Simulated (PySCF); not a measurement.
A mixed set of molecules.

All values: CAM-B3LYP/def2-SVPD (PySCF) at PBE0-D3(BJ)/def2-SVP geometries, gas phase, one conformer each. Core orbitals are frozen in the response; Δα² is half the sum of the squared differences of the principal polarisabilities. The calculation is non-relativistic, for gallium, germanium and selenium too.

Question: Rank by polarisability anisotropy Δα, highest first.
A. `[CH3:1][GaH:2][CH:3]1[CH2:4][CH2:5][CH2:6]1` with C1–Ga2–C3–C4 35°, Ga2–C3–C4–C5 100°, C3–C4–C5–C6 19°, C4–C5–C6–C3 -19°, Ga2–C3–C6–C5 -100°
B. `[NH2:1][CH2:2][SiH2:3][C:4]#[C:5][GeH3:6]` with H–N1–C2–Si3 -62° and 179°, N1–C2–Si3–C4 57°
C. potassium fluoride, `[F][K]`
D. `[N:1]#[C:2][CH2:3][C@H:4]([SiH3:5])[GeH3:6]` with C2–C3–C4–Si5 -173°
E. fluorophosphane (`FP`)
F. `CB(C)C1=CSC=C1`

Answer: F (8.54 Å³), B (7.30 Å³), D (4.22 Å³), A (3.54 Å³), C (0.67 Å³), E (0.42 Å³).

Question: Rank by HOMO–LUMO gap, highest first.
A. `Clc1cccnc1` (C5H4ClN)
B. `PF` (FH2P)
C. `NC[SiH2]C#[C][GeH3]` (C3H9GeNSi)
D. `[CH3][GaH][CH]1CCC1` (C5H11Ga)
E. `N#CC[C@@H]([GeH3])[SiH3]` (C3H9GeNSi)
F. `c1(cscc1)B(C)C` (C6H9BS)

Answer: E (10.61 eV), B (9.59 eV), C (9.01 eV), A (8.63 eV), D (8.20 eV), F (8.08 eV).

Question: Rank by dipole moment, lowest first.
A. `[N:1]#[C:2][CH2:3][C@H:4]([SiH3:5])[GeH3:6]` with C2–C3–C4–Si5 -173°
B. `FP` (fluorophosphane)
C. `[Cl][V]([Cl])([Cl])=[Se]` (VSeCl3)
D. potassium fluoride (`[F][K]`)
E. `CB(C)c1ccsc1`
F. `[CH3:1][GaH:2][CH:3]1[CH2:4][CH2:5][CH2:6]1` with C1–Ga2–C3–C4 35°, Ga2–C3–C4–C5 100°, C3–C4–C5–C6 19°, C4–C5–C6–C3 -19°, Ga2–C3–C6–C5 -100°

Answer: E (0.22 D), F (0.64 D), C (1.13 D), B (1.56 D), A (3.49 D), D (8.66 D).

All values together:

```
                  SMILES    formula  μ (D)  HOMO (eV)  LUMO (eV)  α (Å³)  Δα (Å³)  electrons  α per electron (Å³)  ΔSCF removal energy (eV)
              Clc1cccnc1    C5H4ClN   2.10      -8.79      -0.16   11.32     7.37         58                0.195                      9.57
[Cl][V]([Cl])([Cl])=[Se]     Cl3SeV   1.13      -9.50      -3.34   15.96     3.27        108                0.148                         –
 N#CC[C@H]([SiH3])[GeH3]  C3H9GeNSi   3.49     -10.04       0.57   14.41     4.22         80                0.180                     10.65
                      FP       FH2P   1.56      -9.30       0.29    4.17     0.42         26                0.160                     10.72
                  [F][K]         KF   8.66      -8.10      -0.72    2.32     0.67         28                0.083                      9.98
     NC[SiH2]C#[C][GeH3]  C3H9GeNSi   1.60      -8.42       0.59   15.45     7.30         80                0.193                         –
            CB(C)c1ccsc1     C6H9BS   0.22      -8.27      -0.19   15.26     8.54         66                0.231                      8.90
     [CH3][GaH][CH]1CCC1    C5H11Ga   0.64      -8.37      -0.16   12.88     3.54         72                0.179                      9.04
```

Conformers: `[N:1]#[C:2][CH2:3][C@H:4]([SiH3:5])[GeH3:6]` with C2–C3–C4–Si5 -173°; `[NH2:1][CH2:2][SiH2:3][C:4]#[C:5][GeH3:6]` with H–N1–C2–Si3 -62° and 179°, N1–C2–Si3–C4 57°; `[CH3:1][GaH:2][CH:3]1[CH2:4][CH2:5][CH2:6]1` with C1–Ga2–C3–C4 35°, Ga2–C3–C4–C5 100°, C3–C4–C5–C6 19°, C4–C5–C6–C3 -19°, Ga2–C3–C6–C5 -100°.

A dash marks a removal energy that wasn't run or isn't settled.

Q: By how much does the ΔSCF value exceed −ε(HOMO) over the species that have both?

A: By 0.62 to 1.88 eV, 1.00 eV on average, over 6 species.

Timing: 8 timed runs behind this (TDDFT CAM-B3LYP/def2-SVPD; inputs of 2 to 17 atoms) took 2.6 s to 7.4 min of wall time each (median 1.7 min), on one thread of various AMD EPYC, Arm Neoverse and Intel Xeon processors (where recorded). Some hosts were shared with other jobs, which can slow a run.
